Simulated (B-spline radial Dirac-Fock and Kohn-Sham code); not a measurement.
**X-ray scattering factor of Pt⁴⁵⁺**

System: Pt⁴⁵⁺ in the configuration 1s2 2s2 2p6 3s2 3p6 3d10 4s2 4p3.

Input file task.json (cfg lists n, l and occupation; rrms is the nuclear radius in fm):

```json
{"items": [{
  "Z": 78,
  "q": 45,
  "cfg": [[1, 0, 2], [2, 0, 2], [2, 1, 6], [3, 0, 2], [3, 1, 6], [3, 2, 10], [4, 0, 2], [4, 1, 3]],
  "A": 195,
  "rrms": 5.427,
  "do": ["scatter"],
  "s": [0.0, 0.06, 0.08, 0.09, 0.11, 0.14, 0.17, 0.2, 0.24, 0.29, 0.35, 0.43, 0.51, 0.62, 0.75, 0.91, 1.09, 1.32, 1.6, 1.93, 2.33, 2.82, 3.4],
  "pz": [0, 0.1, 0.2, 0.3, 0.4, 0.5, 0.6, 0.8, 1.0, 1.2, 1.4, 1.6, 1.8, 2.0, 2.5, 3.0, 4.0, 5.0, 7.0, 10.0, 15.0, 20.0, 30.0, 40.0, 60.0, 100.0],
  "hv_scatter": [5000, 8047.8, 10000, 20000, 30000, 50000, 100000, 1000000]
}]}
```

Run with: `python xray_run.py task.json out`

The computed values come from a B-spline atomic structure program: configuration-average Dirac-Fock orbitals. f₀ is the Fourier transform of the spherical electron density, S the Waller-Hartree incoherent function, and s = sin θ/λ.

```
s (Å⁻¹)      f₀       S
      0  33.000   0.000
   0.06  32.961   0.041
   0.08  32.931   0.073
   0.09  32.913   0.092
   0.11  32.869   0.137
   0.14  32.789   0.220
   0.17  32.690   0.323
    0.2  32.572   0.444
   0.24  32.388   0.633
   0.29  32.113   0.911
   0.35  31.724   1.299
   0.43  31.110   1.895
   0.51  30.402   2.561
   0.62  29.301   3.556
   0.75  27.861   4.787
   0.91  25.972   6.300
   1.09  23.820   7.923
   1.32  21.197   9.823
    1.6  18.356  11.886
   1.93  15.544  14.027
   2.33  12.769  16.285
   2.82  10.076  18.660
    3.4   7.761  21.035
```

f₀ starts at the number of electrons, 33, and has fallen to half at s ≈ 1.82 Å⁻¹. The sum of ⟨r²⟩ over the electrons is 1.469 bohr².
